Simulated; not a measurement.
**A rate constant, worked out**

An elementary step of CH6O2Si, closed shell (CH₆O₂Si ([CH3][SiH]([OH])[OH]) → SiH₂O₂ ([OH][Si][OH]) + CH₄; Si–C, Si–H broken or loosened, C–H formed or tightened). The start structure is the reactant molecule, and the electronic barrier above it is 3.773 eV by CCSD(T) at an estimated basis limit (MP2 extrapolated from triple and quadruple zeta, plus CCSD(T) − MP2 in triple zeta). Computed with an electronic-structure code (basis: def2-TZVPP and def2-QZVPP); correlated methods freeze the cores. Extrapolation: Hartree–Fock as exp(−7.88 √X), correlation as X^−2.97. Harmonic wavenumbers at PBE0-D4/def2-TZVP, in cm⁻¹:

Start: 142, 216, 247, 266, 308, 377, 663, 710, 746, 809, 844, 860, 901, 939, 954, 1281, 1445, 1449, 2228, 3051, 3134, 3142, 3918, 3923.

Saddle: 1362i, 135, 194, 217, 291, 328, 365, 483, 602, 704, 801, 882, 883, 932, 963, 1146, 1417, 1441, 2242, 3026, 3145, 3193, 3849, 3922.

Task: Work out the transition-state-theory rate constant at 800 K from these numbers alone (harmonic vibrations; rotation, path degeneracy and anharmonicity left out), and the Wigner tunnelling factor. Use 1 cm⁻¹ = 1.2398 × 10⁻⁴ eV and k_B = 8.617 × 10⁻⁵ eV/K.

Result: Zero-point energies, half the sums: start 32553/2 cm⁻¹ = 2.0180 eV; saddle, real modes only, 31161/2 cm⁻¹ = 1.9317 eV.
Barrier with zero-point energy: 3.773 + 1.9317 − 2.0180 = 3.6867 eV.
k_BT = 0.06894 eV, so the barrier is 53.48 k_BT.
Vibrational partition functions from the zero-point level, ln q = −Σ ln(1 − exp(−hν/k_BT)): start 8.837, saddle 9.068.
k = (k_BT/h) exp(ln q‡ − ln q) exp(−E0/k_BT), with log₁₀(k_BT/h in s⁻¹) = 13.22: log₁₀ k = 13.22 + (0.231 − 53.48)/2.3026 = -9.91, so k ≈ 1 × 10^(-10) s⁻¹.
Wigner factor: 1 + (hν‡/k_BT)²/24 = 1 + (2.45)²/24 = 1.25. A change of 1 kcal/mol (0.043 eV) in the barrier would change k by a factor of 1.9 at this temperature.

No T1 diagnostic of these runs exceeds 0.014. The restricted Hartree–Fock reference is unstable towards an unrestricted one at one or more of these structures.

Losses and insertions of silylenes and their heavier kin drive the gas-phase chemistry of silicon and germanium vapour deposition.

Labels in which every atom is bracketed show which atoms are joined, not bond orders.

For scale, one of the runs: CCSD(T)/def2-TZVPP, 219 basis functions, launched by `dft run in.yaml --threads 4 --pin off --events-out ev --progress --plain --max-ram 9574MiB`. Hardware: 4 CPU threads of an Arm Neoverse V1, shared host. Wall time 66 s; peak host memory 3.4 GiB.
